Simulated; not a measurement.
Computed with an electronic-structure code on PBE0-D4/def2-TZVP structures; ΔE is electronic, products minus reactants. CCSD(T)/CBS is the MP2 limit (def2-TZVPP, def2-QZVPP) plus CCSD(T) − MP2 in def2-TZVPP, frozen cores. This one scheme is used for every species. Functionals use def2-TZVPP. B3LYP here is the variant with VWN-RPA as its local correlation; programs differ in this. For Br outer-core shells are correlated without core-valence functions, which leaves a few kJ/mol of doubt a bond. Scalar relativity is left out up to krypton. Each species was taken in one conformer, which may not be the lowest.

Reaction (formal exchange of groups at the Si–Br bond): `CO[SiH](Br)OC` + acetylene → `C#C[SiH](OC)OC` + HBr

`CO[SiH](Br)OC`:

Cartesian coordinates in Å:
```
C -0.826 -1.328 2.138
O -0.813 -0.282 1.190
Si 0.288 -0.083 0.024
Br 0.400 -1.905 -1.258
O -0.217 1.184 -0.841
C 0.394 1.672 -2.016
H 0.098 -1.346 2.726
H -0.954 -2.298 1.650
H -1.666 -1.156 2.812
H 1.653 0.107 0.563
H 0.358 0.926 -2.815
H -0.154 2.559 -2.334
H 1.438 1.950 -1.838
```

`C#C`:

Cartesian coordinates in Å:
```
C 0.212 -0.179 0.530
C -0.212 0.179 -0.530
H 0.590 -0.498 1.473
H -0.590 0.498 -1.473
```

`C#C[SiH](OC)OC`:

```xyz
15

C    -1.276    2.345   -0.523
C    -0.441    1.548   -0.170
Si    0.837    0.343    0.356
O     0.824   -0.899   -0.701
C     0.774   -0.795   -2.104
O     0.521   -0.228    1.841
C    -0.678   -0.879    2.205
H    -2.012    3.052   -0.830
H     2.152    1.009    0.432
H     0.576   -1.788   -2.512
H     1.726   -0.437   -2.509
H    -0.023   -0.116   -2.427
H    -0.776   -1.838    1.689
H    -0.652   -1.057    3.281
H    -1.552   -0.260    1.972
```

HBr:

Z-matrix (Å, degrees):
```
Br
H 1 1.420
```

(1) Is it downhill or uphill in electronic energy at CCSD(T)/CBS, and by how much? (Best estimate.)

(2) What do these levels give: r2SCAN-D4, PBE, r2SCAN, B3LYP, HF/def2-TZVPP, MP2/def2-TZVPP, SCS-MP2/def2-TZVPP, CCSD/def2-TZVPP, CCSD(T)/def2-TZVPP, SCS-MP2/def2-QZVPP, HF/CBS(def2), MP2/CBS(def2)? (Best estimate.)

Largest T1 diagnostic among the species: 0.013.

Results:

(1) The program gave: Uphill: ΔE = +0.66 eV.

(2) The program gave: r2SCAN-D4 0.64, PBE 0.62, r2SCAN 0.65, B3LYP 0.61, HF/def2-TZVPP 0.66, MP2/def2-TZVPP 0.62, SCS-MP2/def2-TZVPP 0.60, CCSD/def2-TZVPP 0.60, CCSD(T)/def2-TZVPP 0.58, SCS-MP2/def2-QZVPP 0.63, HF/CBS(def2) 0.66, MP2/CBS(def2) 0.69 eV.

In def2-TZVPP, CCSD(T) changes the Hartree–Fock value by −0.08 eV (the triples alone add −0.01 eV) and MP2 changes it by −0.04 eV.

Wall times of runs on species here (2 to 15 atoms): PBE0-D4/def2-TZVPP single point (4 runs), 0.4 to 4.7 s each on 2 threads, plus one NVIDIA H100 GPU for 2 of the runs; r2SCAN-D4/def2-TZVPP single point (4 runs), 0.65 to 4.9 s each on 2 threads, plus one NVIDIA H100 GPU for 2 of the runs; PBE0-D4/def2-TZVP vibrational analysis (2 runs), 3.5 to 6 s each on 2 threads; MP2/def2-QZVPP single point (2 runs), 6 to 7 s each on one NVIDIA H100 GPU, with 2 threads; CCSD(T)/def2-QZVPP single point (2 runs), 6.5 to 10 s each on 2 threads; PBE0-D4/def2-TZVP relaxation (4 runs), 2.4 to 49 s each on 2 threads, plus one NVIDIA H100 GPU for 2 of the runs. The processor was AMD EPYC 7R13 (where recorded). Some hosts and some GPUs were shared with other jobs. The program was a development build.
